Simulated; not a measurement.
Reactions of H4O2SSi (`O[SiH](O)S`).

Gas-phase electronic energies from the program, PBE0-D4/def2-TZVP geometries. CBS: MP2 limit from def2 TZ/QZ plus the TZ coupled-cluster correction, frozen cores. This one scheme is used for every species. DFT in def2-TZVPP. B3LYP here is the variant with VWN-RPA as its local correlation; programs differ in this. For Ga, Ge outer-core shells are correlated without core-valence functions, which leaves a few kJ/mol of doubt a bond. Scalar relativity is left out up to krypton. Each species was taken in one conformer, which may not be the lowest. Close contacts that the SMILES don't draw, and that count in the energies: S···B 2.13 Å in `CB[SiH](O)S`.

```json
{"reaction": "`O[SiH](O)S` + `[CH3][GaH][Cl]` → `C[SiH](O)S` + `[OH][GaH][Cl]`", "B3LYP-D4 (kJ/mol)": "29", "PBE0-D4 (kJ/mol)": "28", "CCSD(T)/CBS(def2) (kJ/mol)": "31"}
{"reaction": "`O[SiH](O)S` + `C[SiH2]O` → `C[SiH](O)[SiH](O)O` + H₂S", "B3LYP-D4 (kJ/mol)": "77", "PBE0-D4 (kJ/mol)": "76", "CCSD(T)/CBS(def2) (kJ/mol)": "83"}
{"reaction": "`O[SiH](O)S` + `[OH][AlH][SiH3]` → `O[SiH]([SiH3])S` + `[OH][AlH][OH]`", "B3LYP-D4 (kJ/mol)": "-24", "PBE0-D4 (kJ/mol)": "-19", "CCSD(T)/CBS(def2) (kJ/mol)": "-21"}
{"reaction": "`O[SiH](O)S` + `F[Si]1([GeH3])CO1` → `O[SiH](S)[GeH3]` + `O[Si]1(F)CO1`", "B3LYP-D4 (kJ/mol)": "11", "PBE0-D4 (kJ/mol)": "11", "CCSD(T)/CBS(def2) (kJ/mol)": "10"}
{"reaction": "`O[SiH](O)S` + `O[SiH](F)F` → `O[SiH](O)O[SiH](F)F` + H₂S", "B3LYP-D4 (kJ/mol)": "-77", "PBE0-D4 (kJ/mol)": "-63", "CCSD(T)/CBS(def2) (kJ/mol)": "-74"}
{"reaction": "`O[SiH](O)S` + `[OH][GeH2][CH2]Cl` → `O[SiH](S)CCl` + `[OH][GeH2][OH]`", "B3LYP-D4 (kJ/mol)": "54", "PBE0-D4 (kJ/mol)": "54", "CCSD(T)/CBS(def2) (kJ/mol)": "58"}
{"reaction": "`O[SiH](O)S` + `OCCCCl` → `O[SiH](S)CCl` + `OCCO`", "B3LYP-D4 (kJ/mol)": "150", "PBE0-D4 (kJ/mol)": "147", "CCSD(T)/CBS(def2) (kJ/mol)": "158"}
{"reaction": "`O[SiH](O)S` + `CBO` → `CB[SiH](O)S` + hydrogen peroxide", "B3LYP-D4 (kJ/mol)": "615", "PBE0-D4 (kJ/mol)": "594", "CCSD(T)/CBS(def2) (kJ/mol)": "629"}
{"reaction": "`O[SiH](O)S` + `C[O][Al]([NH2])[NH2]` → `CO[SiH](O)S` + `[NH2][Al]([NH2])[OH]`", "B3LYP-D4 (kJ/mol)": "-6", "PBE0-D4 (kJ/mol)": "-5", "CCSD(T)/CBS(def2) (kJ/mol)": "-8"}
{"reaction": "`O[SiH](O)S` + `O[SiH](Cl)[S][GeH2][Cl]` → `O[SiH](O)S[SiH](O)Cl` + `[SH][GeH2][Cl]`", "B3LYP-D4 (kJ/mol)": "-5", "PBE0-D4 (kJ/mol)": "-6", "CCSD(T)/CBS(def2) (kJ/mol)": "-4"}
```

Largest T1 diagnostic: 0.014, for `[OH][AlH][SiH3]`.

Wall-clock times of runs on species here (3 to 14 atoms): PBE0-D4/def2-TZVPP single point (29 runs), 0.25 to 13 s each on 2 to 4 threads, plus one NVIDIA H100 GPU for 4 of the runs; B3LYP-D4/def2-TZVPP single point (29 runs), 0.25 to 9 s each on 2 to 4 threads, plus one NVIDIA H100 GPU for 4 of the runs; CCSD(T)/def2-TZVPP single point (29 runs), 0.3 s to 4.3 min each on 2 to 4 threads, plus one NVIDIA H100 GPU for 6 of the runs; PBE0-D4/def2-TZVP vibrational analysis (20 runs), 2.9 s to 3 min each on 2 to 4 threads, plus one NVIDIA H100 GPU for one of the runs. They ran on various AMD EPYC, Arm Neoverse and Intel Xeon processors (where recorded). Some hosts and some GPUs were shared, so the times are rough. The program was a development build.
